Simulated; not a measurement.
Reactions of CH8GeSSi, SMILES `[SiH3][GeH2][CH2]S`.

Computed with an electronic-structure code on PBE0-D4/def2-TZVP structures; ΔE is electronic, products minus reactants. CCSD(T)/CBS adds triple-zeta CCSD(T) − MP2 to the extrapolated MP2 energy (def2 sets, frozen cores). This one scheme is used for every species. Functionals use def2-TZVPP. B3LYP here is the variant with VWN-RPA as its local correlation; programs differ in this. For Ge outer-core shells are correlated without core-valence functions, which leaves a few kJ/mol of doubt a bond. Scalar relativity is left out up to krypton. One conformer a species, not always the lowest.

```csv
reaction,B2PLYP (kJ/mol),B3LYP-D4 (kJ/mol),PBE-D4 (kJ/mol),r2SCAN-D4 (kJ/mol)
`[SiH3][GeH2][CH2]S` + `N=CCO` → `O[CH2][GeH2][SiH3]` + `N=CCS`,32,34,37,38
`[SiH3][GeH2][CH2]S` + H₂ → `S[CH2][GeH3]` + SiH₄,-10,-1,10,3
`[SiH3][GeH2][CH2]S` + `NC(O)O` → `OC(O)N[SiH3]` + `S[CH2][GeH3]`,-22,-18,-4,-15
`[SiH3][GeH2][CH2]S` + H₂ → `[SiH3][GeH3]` + CH₃SH,-44,-38,-33,-36
`[SiH3][GeH2][CH2]S` + NH₃ → `N[CH2][GeH2][SiH3]` + H₂S,33,33,35,36
`[SiH3][GeH2][CH2]S` + `CC1BO1` → `[SiH3]C1BO1` + `[CH3][GeH2][CH2]S`,2,7,14,7
`[SiH3][GeH2][CH2]S` + HCl → `[SiH3][GeH2][Cl]` + CH₃SH,-93,-91,-84,-90
`[SiH3][GeH2][CH2]S` → `S[CH2][GeH3]` + `[SiH2]`,248,252,267,278
`[SiH3][GeH2][CH2]S` → `[SiH3][CH2][GeH2][SH]`,-92,-88,-80,-90
`[SiH3][GeH2][CH2]S` → `[CH3][GeH]([SiH3])[SH]`,-110,-109,-106,-111
```

Task: Give the CCSD(T)/CBS values in the same order. (Best estimate.)

Result: The calculation gave: 35, 0, -18, -32, 38, 3, -81, 256, -91, -106 kJ/mol.

Largest T1 diagnostic: 0.016, for `[SiH3]C1BO1`.

Wall-clock times of runs on species here (2 to 13 atoms): PBE-D4/def2-TZVPP single point (22 runs), 0.1 to 5.5 s each; B3LYP-D4/def2-TZVPP single point (22 runs), 0.1 to 11 s each; PBE0-D4/def2-TZVP relaxation (22 runs), 0.15 to 76 s each; CCSD(T)/def2-TZVPP single point (22 runs), 0.1 s to 4.4 min each. They ran on 2 to 4 threads of various AMD EPYC, Arm Neoverse and Intel Xeon processors (where recorded). Some hosts were shared, and the program was a development build.
